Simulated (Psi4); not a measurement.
ClCs, singlet, geometry from GFN2-xTB (such geometries of metal compounds can be far from the true shape) (core potentials on Cs).

The Psi4 input:
```
memory 2 GB

molecule mol {
0 1
  Cs   -0.000000   -0.000000   -0.680243
  Cl    0.000000    0.000000    2.200785
}

set basis def2-svp
set reference rks

energy('b3lyp5')
print_variables()
```

Task: What does this run give for the number of basis functions, nuclear repulsion energy, dipole moment, total energy?

Result: 
```yaml
number_of_basis_functions: 42
nuclear_repulsion_energy: 28.1025 Eh
dipole_moment: 9.44 D
total_energy: -480.211128 Ha
```
